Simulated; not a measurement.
Harmonic frequencies (cm⁻¹) at PBE0-D4/def2-TZVP from the program: 39, 77, 137, 259, 403, 423, 496, 525, 577, 608, 697, 786, 863, 943, 1003, 1037, 1087, 1101, 1261, 1378, 1507, 1938, 2244, 2252, 3052, 3120, 3839.

Each molecule was computed in one conformer, which needn't be the lowest.

**Question.** Which molecule is it?
A. `OC1=C([SiH2]Cl)C1`
B. `O[SiH](Cl)C1=CC1`
C. `C=C=C(Cl)O[SiH3]`
D. `C#C[SiH](Cl)OC`

**Answer.** A.

Wall-clock times of runs on species here: PBE0-D4/def2-TZVP vibrational analysis (4 runs), 1.9 to 4.4 min each. They ran on 4 threads of Arm Neoverse V1 or Intel Xeon 6975P-C (where recorded). Some shared hosts; development build.
